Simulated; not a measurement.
The numbers below are computed, except where a source is named.
All-electron atom: Md VII in [Rn] 5f9. Code: a radial shooting solver on a logarithmic mesh with Libxc functionals. Model: scalar-relativistic Kohn-Sham, PBEsol, spin-polarised, spherical densities, finite nucleus; open shells are filled with parallel spins first (spin-orbit coupling, left out, can overturn this in heavy ions); Fermi nuclear charge, rms radius 5.89 fm (estimated from 0.836 A^(1/3) + 0.57 fm).

Normalised radial functions P(r) = r R(r), r in bohr:

r            6p up
0.0006627   0.0019
0.001021    0.0038
0.001572    0.0075
0.002442    0.0147
0.003761    0.0281
0.005793    0.0522
0.008923    0.0920
0.01374     0.1476
0.02117     0.1989
0.03261     0.1849
0.05063     0.0199
0.07799    -0.2312
0.1201     -0.2033
0.1851      0.2565
0.285       0.2640
0.4391     -0.4632
0.6763     -0.2228
1.05        0.8591
1.617       0.8659
2.491       0.2502
3.838       0.0177

6p up: eigenvalue -101.57 eV, 4 radial nodes at r = 0.0524, 0.148, 0.336, 0.739 bohr, <r> = 1.40 bohr, 90 % of the charge inside 1.98 bohr.

Run time: the calculation behind this took 0.32 s on one thread (processor not recorded).
